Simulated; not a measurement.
Species: Bh3+. Configuration: [Rn] 5f14 6d2 7p2 (not the ground configuration). All-electron calculation, Dirac Kohn-Sham, LDA (Slater exchange, Perdew-Wang correlation), spin-unpolarised, spherical densities, point nucleus; open shells fill j = l - 1/2 first. Program: a radial shooting solver on a logarithmic mesh with Libxc functionals.

Spin-orbit splittings of the eigenvalues, e(l+1/2) - e(l-1/2), with zeta = 2 splitting/(2l+1) and mean radii in bohr:

shell	occ.	splitting (eV)	zeta (eV)	<r> j=l-1/2	<r> j=l+1/2
2p	6	8411	5608	0.03452	0.04707
3p	6	2013	1342	0.1074	0.1298
3d	10	362.1	144.8	0.1109	0.1171
4p	6	563.1	375.4	0.2445	0.2862
4d	10	94.78	37.91	0.2782	0.2896
4f	14	27.33	7.808	0.2697	0.2750
5p	6	155.7	103.8	0.5072	0.5920
5d	10	22.43	8.971	0.6345	0.6615
5f	14	4.115	1.176	0.8183	0.8396
6p	6	28.71	19.14	1.137	1.372
6d	2	2.375	0.9501	1.784	1.877
7p	2	4.691	3.127	2.735	3.194

Time and hardware: the calculation behind this took 0.31 s of wall time on one thread (processor not recorded).
